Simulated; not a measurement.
CH₃GeNO, SMILES `O=C=[N][GeH3]`. The species carries charge 0 and has multiplicity 1.

Cartesian coordinates in Å:
```
O 2.912 0.051 -0.532
C 1.800 -0.212 -0.296
N 0.680 -0.557 -0.048
Ge -1.028 0.070 0.176
H -1.881 -1.158 0.496
H -1.464 0.736 -1.135
H -1.017 1.070 1.339
```

(1) What are the harmonic wavenumbers in cm⁻¹ at PBE0-D4/def2-TZVP (finite differences of forces, unscaled)? (Best estimate.)

Answers

(1) The calculation gave: 4i, 88, 497, 629, 640, 643, 676, 861, 871, 877, 1462, 2173, 2179, 2203, 2383.

Wall time of a run on this molecule: PBE0-D4/def2-TZVP vibrational analysis, 85 s. It ran on 2 threads of AMD EPYC 7R13. Shared host; development build.
